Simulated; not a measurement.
Results of a calculation; reference values are marked as such.
Ionisation of Ra, [Rn] 7s2, to Ra+, [Rn] 7s1, under several functionals. Scalar-relativistic Kohn-Sham, spin-polarised, spherical densities, point nucleus; open shells are filled with parallel spins first (spin-orbit coupling, left out, can overturn this in heavy ions); a radial shooting solver on a logarithmic mesh with Libxc functionals.

\begin{tabular}{lrrrrrr}
functional & E(Ra) (hartree) & Exc (hartree) & IE (eV) & -e(HOMO) (eV) & <r> HOMO (bohr) & IE error (eV) \\ \hline
BP86 & -24976.9145 & -438.8495 & 5.436 & 3.418 & 4.702 & +0.158 \\
OLYP & -24982.6130 & -444.8355 & 5.063 & 2.960 & 4.824 & -0.216 \\
HCTH/407 & -24987.6782 & -450.0936 & 5.685 & 3.274 & 4.817 & +0.407 \\
AM05 & -24962.1104 & -424.1611 & 5.211 & 3.237 & 4.726 & -0.068 \\
exchange-only B88 & -24970.7244 & -432.6077 & 4.594 & 2.703 & 4.863 & -0.685 \\
\end{tabular}

NIST Atomic Spectra Database: 5.278 eV (measured). Closest: AM05. The Delta-SCF values span 1.09 eV, the total energies 25.57 hartree. The highest occupied level is 7s.

Run times: 10 timed runs behind this needed 0.32 to 0.46 s of wall time each (median 0.34 s), on one thread of Arm Neoverse V2. The hosts were shared with other jobs.
